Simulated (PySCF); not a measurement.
## $^{17}$O chemical shifts

- geometry from GFN2-xTB
- NMR shieldings at PBE0/pcSseg-1/GIAO
- program: PySCF 2.14
- non-relativistic, in vacuum, rapidly exchanging positions averaged, one conformer

Shieldings were converted by a linear fit to measured shifts: $^{17}$O (scatter 10.7 ppm rms, 12.2 ppm with the 3 outliers that the fit left out vs liquid water, solution or neat liquid). A few per cent of atoms miss by over 2 rms, more outside the fitted compound classes.

Question: Give the $^{17}$O shifts of `C=C[C@@H]1C[P@]1(=O)C(=C)C`, `C[SiH2]O[Si@@H](C)CC#N`.

Answer: 
```
                  compound            environment  δ (ppm)
C=C[C@@H]1C[P@]1(=O)C(=C)C             P=O oxygen      4.6
    C[SiH2]O[Si@@H](C)CC#N  oxygen bonded to 2 Si      1.5
```

Question: Match the shifts 585.7, 433.0, 294.0, 19.2, -20.3 ppm to `COC([SiH3])([SiH3])C(F)(F)F`, `C=CP1CCC(=O)CC1`, `CC1=CC(C)=C(C)[P@H]1=O`, `Cc1sc(C(=O)Cl)c(C)c1C`, `Cc1cpc(C(C)C)o1`.

Answer: 585.7: C=CP1CCC(=O)CC1 (ketone oxygen); 433.0: Cc1sc(C(=O)Cl)c(C)c1C (carbonyl oxygen); 294.0: Cc1cpc(C(C)C)o1 (aromatic ring oxygen); 19.2: CC1=CC(C)=C(C)[P@H]1=O (P=O oxygen); -20.3: COC([SiH3])([SiH3])C(F)(F)F (ether oxygen).

Timing: 7 timed runs behind this (PBE0/pcSseg-1 NMR shielding; inputs of 18 to 20 atoms) took 41 s to 2 min of wall time each (median 62 s), on one thread of various Arm Neoverse and Intel Xeon processors (where recorded). Some hosts were shared with other jobs.
